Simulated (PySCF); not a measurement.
A GIAO shielding run with PySCF (density fitting, non-relativistic, gas phase) on SMILES C=C/C(C)=C(/Cl)S[SiH3], C₅H₉ClSSi:

```
$ OMP_NUM_THREADS=1 python probes_run.py task.json out

{"job": {"kind": "nmr", "xc": "PBE0", "basis": "pcSseg-1"}, "charge": 0, "multiplicity": 1}
C     -2.412893     1.595574     1.005811
C     -1.169665     1.140377     0.877445
C     -0.773000    -0.014888     0.094065
C     -1.838371    -0.751806    -0.663490
C      0.520312    -0.387132     0.065146
Cl     1.047107    -1.757762    -0.861734
S      1.798973     0.436398     0.950617
Si     3.592327    -0.566951     0.258551
H     -2.623914     2.463545     1.605793
H     -3.259458     1.132233     0.529897
H     -0.363791     1.650637     1.385695
H     -2.333693    -0.072057    -1.355170
H     -1.430383    -1.583988    -1.228094
H     -2.583880    -1.135190     0.031677
H      4.593589     0.215690     0.966862
H      3.675482    -0.401492    -1.184627
H      3.554259    -1.951158     0.704926
```

Hardware: 1 thread of an Arm Neoverse N1, shared host. The job also computes population analyses, field gradients.

Question: How large is the calculation?

Answer: 86 electrons, 202 basis functions and 1116 auxiliary functions.

Question: How long does it take, and how much memory does it need?

Answer: 67 s of wall time, with 14 SCF cycles and 5 response iterations; peak memory 0.91 GiB. Times on a shared host scatter by some tens of per cent.
